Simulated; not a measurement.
The structure below was handed to an optimiser as a first guess. BH2(CH3), start shape: T-shaped, trans C/H.

```xyz
7

B     -0.1661     0.0000    -0.9142
C     -0.1661     0.0000     0.7034
H     -1.1936     0.0000     1.0673
H      0.3476    -0.8898     1.0673
H      0.3476     0.8898     1.0673
H     -0.1661     0.0000    -2.0769
H      0.9966     0.0000    -0.9142
```
Charge 0, spin multiplicity 1.

Task: Describe the outcome of relaxing it with PBE-D3(BJ)/def2-TZVP, restricted.

Result: After 9 energy evaluations the energy has fallen by 39.7 kcal/mol and the intended bonds are there, in a shape that is trigonal planar. The end point (Cs): first-order saddle, 156i cm⁻¹. The lowest imaginary mode moves mainly H6, H4, H5, H7. The symmetry of the start probably held the run here.
Pushed off the saddle, the structure relaxes by a further 0.19 kcal/mol and now the bonds are those of the previous point, in a shape that is trigonal planar (now against before: another conformation, H–B–C–H torsions 26/88/158° against 0/56/124/180°). The end point (Cs): minimum.

Final distances B1–C2 1.551 Å, B1–H6 1.205 Å, B1–H7 1.205 Å; angles at B1 118, 121, 121°.

Bonds are judged by distance (1.2 times the sum of covalent radii, 1.32 for bridging hydrogen, 1.5 where pieces are held stiffly; atoms across a flat four-ring of two O, N, S or halogen bridges, and doubly bridged s-block atoms, are not joined).
